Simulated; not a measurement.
The numbers below are computed, except where a source is named.
All-electron atom: H in 1s1. Code: a radial shooting solver on a logarithmic mesh with Libxc functionals. Model: Dirac Kohn-Sham, LDA (Slater exchange, VWN5 correlation), spin-unpolarised, spherical densities, point nucleus.

Normalised radial functions P(r) = r R(r) (large component), r in bohr:

```
   r/bohr * 1s1/2 (the largest magnitude, 0.692, reaches the edge; | marks zero)
   0.0586 |       *
  0.07391 |         *
  0.09395 |            *
   0.1185 |               *
   0.1494 |                  *
   0.1884 |                      *
   0.2376 |                           *
   0.2997 |                                *
    0.378 |                                     *
   0.4767 |                                           *
   0.6011 |                                                *
   0.7581 |                                                    *
   0.9637 |                                                      *
    1.215 |                                                      *
    1.533 |                                                  *
    1.933 |                                            *
    2.438 |                                   *
    3.074 |                         *
    3.877 |                *
    4.889 |        *
    6.166 |   *
```

1s1/2: eigenvalue -6.353 eV, 0 radial nodes, <r> = 1.67 bohr, 90 % of the charge inside 3.02 bohr.

Run time: the calculation behind this needed 0.04 s (wall time) on one thread (processor not recorded).
